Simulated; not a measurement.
`C=[CH][AlH][Cl]` + H₂ → `[AlH2][Cl]` + `C=C` at 500 K and 1 bar (hydrogenolysis of the Al–C bond).

Gas-phase electronic energies from the program, PBE0-D4/def2-TZVP geometries. CBS: MP2 limit from def2 TZ/QZ plus the TZ coupled-cluster correction, frozen cores. This one scheme is used for every species. One conformer a species, not always the lowest.

```tsv
species	CCSD(T)/CBS energy (Eh)	H − E (kJ/mol)	S (J/(mol·K))
`C=[CH][AlH][Cl]`	-780.34819	170.2	373.4
H₂	-1.17544	41.0	145.5
`[AlH2][Cl]`	-703.04476	61.1	282.3
`C=C`	-78.48111	155.1	245.3
```

H − E and S are ideal-gas, rigid-rotor, harmonic terms from PBE0-D4/def2-TZVP, for one conformer and one mirror image of each species. For small species the MP2-based limit differs from directly extrapolated CCSD(T) by up to some mEh (0.8 for H₂); such offsets cancel only in part. 1 Eh = 2625.50 kJ/mol, R = 8.31446 J/(mol·K).

Q: By hand: ΔE, ΔH, ΔS and ΔG.

A: ΔE = (-703.04476) + (-78.48111) − (-780.34819) − (-1.17544) = -0.00224 Eh = -5.9 kJ/mol. Δ(H − E) = 61.1 + 155.1 − 170.2 − 41.0 = 5.0, so ΔH = -0.9 kJ/mol. ΔS = 282.3 + 245.3 − 373.4 − 145.5 = 8.7 J/(mol·K). ΔG = -0.9 − 500 × (8.7)/1000 = -5.2 kJ/mol.

Q: By hand: the equilibrium constant, and the temperature at which ΔG would vanish if ΔH and ΔS stayed fixed.

A: log₁₀ K = −ΔG/(RT ln 10) = 0.5. ΔH and −TΔS have one sign here, so there is no such temperature. One of them is within its doubt of zero, so this could turn.

TΔS isn't small against ΔH here. The sign of ΔG lies within the doubt. A doubt of 5 kJ/mol in ΔE shifts log₁₀ K by 0.5 here. Other conformers and mirror images would add mixing entropy, several J/(mol·K) or more a flexible species. These are equilibria of isolated gas molecules and say nothing of rates. Largest T1 diagnostic: 0.011 (customary marks: 0.02 for closed shells, 0.045 for open ones).

Wall-clock times of runs on species here (2 to 8 atoms): PBE0-D4/def2-TZVP relaxation (4 runs), 0.15 to 25 s each; PBE0-D4/def2-TZVP vibrational analysis (4 runs), 0.15 s to 2.1 min each. They ran on 2 to 4 threads of AMD EPYC 7R13 or Arm Neoverse V1 (where recorded). Some hosts were shared with other jobs. The program was a development build.
